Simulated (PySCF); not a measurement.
CH5O2SSi (doublet state).
Atom-mapped SMILES: `[CH3:1][S:2](=[O:3])(=[O:4])[SiH2:5]` (hydrogens: H6, H7, H8 on C1; H9, H10 on Si5)

Geometry (GFN2-xTB, Å), atoms numbered from 1 in this order:
```xyz
10
CH5O2SSi angstrom
C     -1.1751    0.3679   -0.4282
S     -0.0834   -0.4564    0.8010
O     -0.2187    0.2738    2.0423
O     -0.4337   -1.8599    0.8016
Si     1.9889   -0.2285    0.0448
H     -1.0539   -0.1363   -1.3777
H     -2.1870    0.2593   -0.0600
H     -0.8938    1.4111   -0.4818
H      1.9269   -0.8502   -1.2811
H      2.1388    1.2239   -0.0833
```

The hyperfine couplings belong to this conformer and change with its torsions.

Computed with UKS B3LYP, pcH-1 on C H O S Si, non-relativistic, mean-field spin-orbit, GIAO in PySCF 2.14.0. The structure is a single GFN2-xTB conformer in the gas phase; no vibrational or solvent corrections. The geometry wasn't refined by DFT: couplings that depend on bond lengths, twists or pyramidal angles can differ widely from those at the functional's own minimum, by a factor of two or more for some ions and for spin on atoms past the first row. The SCF solution wasn't tested for stability.

(1) Give the principal g shifts and their parts.

(2) What are the electron Larmor frequencies g μB B/h along the three axes at 3350 mT?

(3) At 9.338 GHz, how far is the centre of the isotropic spectrum from where a free electron (g = 2.002319) resonates?

(4) In a frozen sample, at which fields do the three g values resonate at 9.5, 34, 94 and 263 GHz (hyperfine left aside), and which band first spreads them over more than twice a line width of 1.0 mT?

## Answers

(1) 
```tsv
Δg (ppm)	1	2	3
relativistic mass correction	-137	-137	-137
gauge correction	11	53	61
orbital Zeeman/spin–orbit	149	737	2325
total	23	652	2249
```

So g = 2.00234, 2.00297, 2.00457 and g_iso = 2.00329; the tensor is rhombic: the two nearest values differ by 28 % of g3 − g1. 

(2) 93.8847, 93.9142, 93.9891 GHz for g1, g2 and g3, a range of 104.4 MHz.

(3) B = hν/(g μB) with μB/h = 13.99624 MHz/mT gives 333.20 mT for the free electron and 333.04 mT at g_iso, 0.16 mT lower.

(4) 
```
band    GHz  B(g3) mT  B(g2) mT  B(g1) mT  spread mT
   X    9.5    338.60    338.87    338.98       0.38
   Q   34.0   1211.84   1212.81   1213.19       1.35
   W   94.0   3350.39   3353.06   3354.12       3.73
   J  263.0   9373.96   9381.44   9384.39      10.42
```

The spread grows in proportion to the frequency. W band is the first where it exceeds 2.0 mT.

The largest Mulliken spin population is on Si5 (+0.92). The angles at Si5 add up to 316.4°, so it is pyramidal.

The HOMO–LUMO gaps are 6.20 eV among the α and 3.04 eV among the β orbitals.

On one thread of an Arm Neoverse V1 (shared host), this took 34 s (with the writing of density and orbital grids) and 0.74 GiB of memory at its peak.
